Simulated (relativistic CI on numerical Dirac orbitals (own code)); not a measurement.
Cf27+: sensitivity of the levels to the model

Base calculation: Dirac-Coulomb-Breit CI, separate exchange-only KLI orbitals for each configuration, model QED (radiative potential, 1s self-energy scaled to tabulated hydrogen-like ionisation energies), unscaled Slater integrals.

Configuration list (outside the closed core [Kr] 4d10 4f14): 5s2 5p6 5d3, 5s2 5p6 5d2 5f, 5s2 5p5 5d4, 5s2 5p6 5d2 6s, 5s2 5p6 5d2 5g, 5s 5p6 5d4, 5s2 5p6 5d2 6p, 5s2 5p6 5d 5f 6s, 5s 5p6 5d3 5f, 5s2 5p6 5d 6s 6p, 5s2 5p6 5d 5f2, 5s2 5p6 5f3, 5s2 5p6 5f2 6s, 5s2 5p6 5f2 5g, 5s2 5p6 5f2 6p, 5s2 5p6 5d 6s2, 5s2 5p6 5f 6s2, 5s2 5p6 5g 6s2, 5s2 5p6 6s2 6p, 5s2 5p6 5d 5g2, 5s2 5p6 5f 5g2, 5s2 5p6 5g2 6s, 5s2 5p6 5g3, 5s2 5p6 5g2 6p, 5p6 5d5, 5p5 5d6, 5s2 5p6 5d 5f 6p, 5s2 5p6 5f 6s 6p, 5s2 5p6 5f 5g 6p, 5s2 5p6 5f 6p2. Double excitations out of closed p, d and f shells are left out; levels of such configurations are missing from the list, as are those of other unlisted configurations, and high levels can miss mixing partners. These lack a partner that the ground configuration has and come out too high: 5s 5p6 5d3 5f.

Variants: (1) configuration mixing switched off; (2) only the first 3 configurations. Shifts of the energy above 5s2 5p6 5d3 4F_3/2, in cm⁻¹, for the lowest level and the first level of each name with at least 55 % of one term (blank where a level changes its place among those of its configuration and J or its character, or is not in the variant):

```json
{"Level": "5s2 5p6 5d3 4F_3/2", "Base": "0", "Δ(1)": "0", "Δ(2)": "0"}
{"Level": "5s2 5p6 5d3 4F_5/2", "Base": "116221", "Δ(1)": "-1520", "Δ(2)": "-1520"}
{"Level": "5s2 5p6 5d3 4P_1/2", "Base": "138704", "Δ(1)": "+1117", "Δ(2)": "+1117"}
{"Level": "5s2 5p6 5d3 4F_7/2", "Base": "251651", "Δ(1)": "-1628", "Δ(2)": "-1628"}
{"Level": "5s2 5p6 5d3 2P_1/2", "Base": "275005", "Δ(1)": "+1459", "Δ(2)": "+1459"}
{"Level": "5s2 5p6 5d3 2H_11/2", "Base": "284418", "Δ(1)": "-2016", "Δ(2)": "-2016"}
{"Level": "5s2 5p6 5d3 2F_7/2", "Base": "299583", "Δ(1)": "+1420", "Δ(2)": "+1420"}
{"Level": "5s2 5p6 5d3 2D_3/2", "Base": "336442", "Δ(1)": "+4727", "Δ(2)": "+4727"}
```

At this charge energies of transitions that change n are usually good to better than 1 %, and those within a shell (Δn = 0) to a few per cent. Terms inside the open d or f shell come out 10 to 20 % too wide with unscaled integrals.

Ionisation energy from the two ground configurations alone: base 777.689 eV. The NIST ASD value (theoretical) is 778 eV.

LS names give the leading component of a level, which can be under half, so a name can repeat, a term be missing and a line seem to break the LS rules.

Cost: 3 timed runs behind this needed 0.44 to 4 s of wall time each, on one thread of Intel Xeon Platinum 8375C (Ice Lake). The hosts were shared with other jobs, which can slow a run.
